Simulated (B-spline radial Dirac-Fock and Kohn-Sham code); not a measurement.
**Magnetic form factor of the 4d shell of At⁴⁷⁺**

System: At⁴⁷⁺, configuration [Kr] 4d2.

These are calculated numbers from a radial atomic solver; the model is Dirac-Fock densities. ⟨j_K⟩ is the integral of the 4d radial density with the spherical Bessel function j_K(4πsr), s = sin θ/λ.

```
s (Å⁻¹)    ⟨j0⟩    ⟨j2⟩    ⟨j4⟩
      0  1.0000  0.0000  0.0000
   0.05  0.9975  0.0010  0.0000
    0.1  0.9902  0.0039  0.0000
   0.15  0.9781  0.0087  0.0000
    0.2  0.9613  0.0154  0.0001
   0.25  0.9401  0.0237  0.0002
    0.3  0.9148  0.0335  0.0004
   0.35  0.8856  0.0447  0.0008
    0.4  0.8529  0.0571  0.0013
   0.45  0.8172  0.0704  0.0020
    0.5  0.7787  0.0844  0.0030
    0.6  0.6956  0.1137  0.0058
    0.7  0.6072  0.1429  0.0101
    0.8  0.5171  0.1703  0.0159
    0.9  0.4288  0.1942  0.0235
      1  0.3450  0.2135  0.0326
    1.1  0.2682  0.2272  0.0430
    1.2  0.2001  0.2348  0.0545
    1.4  0.0939  0.2321  0.0787
    1.6  0.0282  0.2089  0.1012
```

Radial moments of the shell: ⟨r²⟩ = 0.1335, ⟨r⁴⟩ = 0.02594, ⟨r⁶⟩ = 0.006582 in powers of bohr.
